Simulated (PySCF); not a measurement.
Molecule: SMILES [V](=[O])([Cl])([Cl])[Cl], Cl3OV.

Structure with atom numbers: `[O:1]=[V:2]([Cl:3])([Cl:4])[Cl:5]`.

Geometry PBE0-D3(BJ)/def2-SVP throughout; GIAO in PySCF, gas phase, one conformer, non-relativistic; equivalent atoms averaged; basis pcSseg-2.

Task: How do the absolute shieldings σ depend on the functional? (ppm; last column core-seconds on shared hosts with different chips, so compare them loosely; the GGAs took longer than the global hybrids here, which isn't the general rule, and the cause wasn't traced)

Result: 
```
functional                    kind       O1       V2  Cl3/Cl4/Cl5  core-s
        HF            Hartree–Fock  -2526.1  -2881.6        193.6      18
       LDA                     LDA   -861.5  -1865.5          1.6      31
       PBE                     GGA   -844.8  -1825.8         65.0      38
      BLYP                     GGA   -859.7  -1876.3         30.2      38
      BP86                     GGA   -848.0  -1837.4         51.7      36
      OPBE                     GGA   -828.7  -1820.7        108.0      34
       KT2                     GGA   -832.4  -1815.5        104.4      35
       KT3                     GGA   -833.3  -1846.8        109.6      34
     B97-D                     GGA   -857.0  -1920.9         34.6      36
     B3LYP           global hybrid  -1043.9  -2103.5         17.3      24
      PBE0           global hybrid  -1074.9  -2090.4         57.5      24
  mPW1PW91           global hybrid  -1084.6  -2111.4         45.0      24
      WP04           global hybrid  -1047.7  -2271.4        -81.3      24
     B97-2           global hybrid  -1040.9  -2106.7         50.0      23
 BHandHLYP           global hybrid  -1410.9  -2411.6         30.3      28
 CAM-B3LYP  range-separated hybrid  -1122.5  -2142.4         47.0      36
   wB97X-D  range-separated hybrid  -1103.5  -2110.4         77.7      38
   LC-wPBE  range-separated hybrid  -1095.1  -2026.2        132.2      42
```

Task: Which nucleus moves most, in ppm?

Result: O1 (oxygen bonded to V): from -2526.1 ppm with HF to -828.7 ppm with OPBE. The smallest spread is 274.8 ppm, at Cl3/Cl4/Cl5.

Hardware for the timed runs behind this: one thread of Arm Neoverse V1 or Arm Neoverse V2 (where recorded). Some machines were shared with other jobs.
